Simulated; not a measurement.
Molecule: C₄H₅ (charge 0, doublet). It need not be the lowest isomer of its formula. 
Coordinates optimised at B3LYP-D3(BJ)/def2-TZVP:
```
C
C 1 1.2736
C 1 1.4629 2 162.35
H 3 1.0922 1 109.86 2 0.00
H 3 1.0926 4 108.41 1 -121.58
H 3 1.0926 4 108.41 5 -116.84
C 2 1.4831 1 71.39 3 180.00
H 7 1.0882 2 120.64 1 -101.57
H 7 1.0882 8 114.89 2 158.12
```
Charge 0, spin multiplicity 2.

Basis-set convergence of Hartree-Fock and CCSD(T) correlation energies (hartree) with the program. Correlated levels leave the core frozen unless marked. Open shells are spin-unrestricted. No spin-orbit coupling. Non-relativistic.

The UHF reference is spin-contaminated (<S^2> 0.12 over the pure value in the largest basis). 

| basis | functions | E(HF) | E(corr, CCSD(T)) |
|---|---|---|---|
| cc-pVDZ | 81 | -154.23216 | -0.57877 |
| cc-pVTZ | 190 | (withheld) | (withheld) |

Question: Fill in the missing entries.

Answer: 
- cc-pVTZ, E(HF): -154.27323
- cc-pVTZ, E(corr, CCSD(T)): -0.69141
